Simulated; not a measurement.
The numbers below are computed, except where a source is named.
Species: Sr V. Configuration: [Ar] 3d10 4s2 4p4. Code: a radial shooting solver on a logarithmic mesh with Libxc functionals. Model: Dirac Kohn-Sham, PBE, spin-unpolarised, spherical densities, finite nucleus; open shells fill j = l - 1/2 first; Fermi nuclear charge, rms radius 4.224 fm.

Normalised radial functions P(r) = r R(r) (large component), r in bohr:

```
   r/bohr * 4p1/2, o 4p3/2 (the largest magnitude, 0.952, reaches the edge; | marks zero, & curves that meet)
 0.002521                             &
 0.003283                             &
  0.00424                             &
 0.005477                             &
 0.007132                             &
 0.009213                             o*
    0.012                             |&
   0.0155                             |&
  0.02018                             | &
  0.02607                             |  &
  0.03394                             |   &
  0.04384                             |    o*
  0.05664                             |      &
  0.07375                             |       &
  0.09526                             |       *o
    0.124                             |      &
   0.1602                             | *o
   0.2086                         *o  |
   0.2695                   &         |
   0.3509               &             |
   0.4533                  &          |
   0.5856                           o*|
   0.7625                             |          o*
    0.985                             |                     o*
    1.283                             |                          &
    1.657                             |                      &
    2.157                             |             &
    2.787                             |     &
    3.629                             | &
    4.687                             &
```

4p1/2: eigenvalue -65.480 eV, 2 radial nodes at r = 0.178, 0.601 bohr, <r> = 1.43 bohr, 90 % of the charge inside 2.09 bohr. 4p3/2: eigenvalue -64.083 eV, 2 radial nodes at r = 0.182, 0.614 bohr, <r> = 1.45 bohr, 90 % of the charge inside 2.13 bohr.

The calculation behind this took 0.09 s on one thread of Arm Neoverse V2. The host was shared with other jobs.
